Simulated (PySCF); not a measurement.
**Spinor energies of Po²⁺ (polonium, charge +2)**

Start: [Xe] 4f14 5d10 6s1 6p3; 6s1/2 filled at m_j = +1/2; 6p3/2 filled at m_j = -1/2, +1/2, +3/2. Calculated with PySCF 2.14 in x2c-TZVPall-2c: generalised Hartree-Fock with the X2C-1e Hamiltonian and a Gaussian nucleus; spin-orbit coupling (SO) screened by Boettger's factors. This is a chosen level, not necessarily the ground level.

| spinor shell | electrons | ε, screened SO (eV) | weight of nominal j (screened SO) | rms radius, screened SO (bohr) |
| --- | --- | --- | --- | --- |
| 1s1/2 | 2 | -93619.4 | 1.000 | 0.0175 |
| 2s1/2 | 2 | -17070.1 | 1.000 | 0.0706 |
| 2p1/2 | 2 | -16384.2 | 1.000 | 0.0596 |
| 2p3/2 | 4 | -13923.3 | 1.000 | 0.0681 |
| 3s1/2 | 2 | -4231.9 | 1.000 | 0.180 |
| 3p1/2 | 2 | -3922.7 | 1.000 | 0.172 |
| 3p3/2 | 4 | -3362.4 | 1.000 | 0.189 |
| 3d3/2 | 4 | -2863.0 | 1.000 | 0.165 |
| 3d5/2 | 6 | -2745.0 | 1.000 | 0.170 |
| 4s1/2 | 2 | -1039.6 | 1.000 | 0.393 |
| 4p1/2 | 2 | -903.44 | 1.000 | 0.396 |
| 4p3/2 | 4 | -762.46 | 1.000 | 0.431 |
| 4d3/2 | 4 | -541.17 | 1.000 | 0.437 |
| 4d5/2 | 6 | -514.14 | 1.000 | 0.448 |
| 4f5/2 | 6 | -223.58 | 1.000 | 0.465 |
| 4f7/2 | 8 | -217.62 | 1.000 | 0.467 |
| 5s1/2 | 2 | -216.14 | 1.000 | 0.866 |
| 5p1/2 | 2 | -166.09 | 1.000 | 0.923 |
| 5p3/2 | 4 | -138.11 | 1.000 | 1.01 |
| 5d3/2 | 4 | -64.295 | 0.986 | 1.23 |
| 5d5/2 | 6 | -60.276 | 0.991 | 1.26 |
| 6s1/2 | 1 | -43.389 | 1.000 | 2.14 |
| 6p3/2 | 3 | -27.854 | 0.507 | 2.54 |

```
   quantity   screened SO
E (hartree)  -22218.49716
        M_J             2
       ⟨J²⟩         6.014
       ⟨L²⟩         0.524
       ⟨S²⟩         5.655
```

Each row is a mean over spinors that exchange with the open shell spreads, by up to 2.904 eV (6p3/2).

Rows whose weight is well below 1 are mixtures of j = l ± 1/2: exchange outweighs spin-orbit coupling there, and the label is only the starting occupation.

Breit and QED terms are absent; they matter most for the inner s and p1/2 levels.

Densities and radii are taken from the X2C orbitals without a picture-change correction, which distorts them close to the nucleus.

The PySCF run behind this took 13 s of wall time on one thread of Arm Neoverse V2. The host was shared, so the time is rough. Work shared with other runs, such as the integrals, isn't counted.
